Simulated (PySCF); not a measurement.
Compound: Hf(C5H4Me)H3, C6H10Hf (singlet state).
Structure used (PBE0-D3(BJ)/def2-SVP), in Å, numbered top down from 1:
```xyz
17
C6H10Hf angstrom
Hf    -0.2994   -0.4318   -1.5751
C      0.3577    0.5002    0.6461
C      1.2466    1.7004    0.6927
C     -1.0620    0.5054    0.5965
C     -1.5094   -0.8400    0.5468
C     -0.3742   -1.6814    0.5643
C      0.7782   -0.8553    0.6216
H      2.2123    1.5004    0.2070
H      1.4485    1.9892    1.7371
H      0.7808    2.5635    0.1954
H     -1.6938    1.3922    0.5984
H     -2.5461   -1.1694    0.4781
H     -0.3868   -2.7697    0.5198
H      1.8131   -1.1941    0.6421
H      1.5031   -0.4357   -2.0483
H     -1.1190    1.1560   -2.1073
H     -1.1782   -1.9304   -2.2550
```

NICS = −σ at a ghost point: NICS(0) at the centroid of the ring atoms, NICS(1) 1 Å to either side along the normal of their mean plane, zz for the tensor component along that normal. Level: GIAO KT2/pcSseg-1 (def2-TZVP on Hf) (PySCF, non-relativistic apart from core potentials, gas phase) on the PBE0-D3(BJ)/def2-SVP geometry, one conformer. Atoms past krypton carry core potentials. Spin–orbit coupling is left out although an atom past zinc is present.

Ring bond lengths (Å): C2–C4 1.421, C4–C5 1.419, C5–C6 1.413, C6–C7 1.419, C7–C2 1.419.

**Question.** Give the NICS values of each ring in ppm.

**Answer.** 
```json
{"ring": "C2–C4–C5–C6–C7", "type": "5-membered carbocycle", "NICS(0)": "-19.7", "NICS(1), two faces": "-21.9 / -11.5", "NICS(1)zz, two faces": "18.3 / -23.2", "rms pucker (Å)": "0.00", "centre to ring atoms, mean (Å)": "1.21"}
```

**Question.** What can be read from them?

**Answer.** 
- C2–C4–C5–C6–C7: mean NICS(1)zz -2.4 ppm, near zero. C2, C4, C5, C6, C7 have four or more neighbours, and the NICS criterion for π rings isn't applied. The two faces differ by 41.5 ppm, so no symmetry operation interchanges them.

**Question.** At the first NICS(1) probe listed for ring C2–C4–C5–C6–C7, 1 Å off the ring, what do the in-plane components average?

**Answer.** The isotropic value is a third of the trace: (3 × -21.9 − (18.3))/2 = -42.0 ppm.

**Question.** List the ring angles.

**Answer.** 
- C2–C4–C5–C6–C7: C2 107.4°, C4 108.2°, C5 108.1°, C6 107.8°, C7 108.4°; sum 540.0° against 540° for a flat convex ring.

**Question.** How do the values depend on the level or the medium?

**Answer.** 
```tsv
level	NICS(0), C2–C4–C5–C6–C7	mean NICS(1)zz, C2–C4–C5–C6–C7
KT2/pcSseg-1 (def2-TZVP on Hf), gas	-19.7	-2.4
PBE0/pcSseg-1 (def2-TZVP on Hf), gas	-19.6	-7.2
```

The geometry is the same throughout.

Wall times with 17 atoms in the input: PBE0/pcSseg-1 Hf:def2-TZVP NMR shielding, 1.7 min; KT2/pcSseg-1 Hf:def2-TZVP NMR shielding, 1.9 min. They ran on one thread of Intel Xeon at 2.5 GHz. Each time covers all that its run computed. The machines were shared with other jobs, which can slow a run.
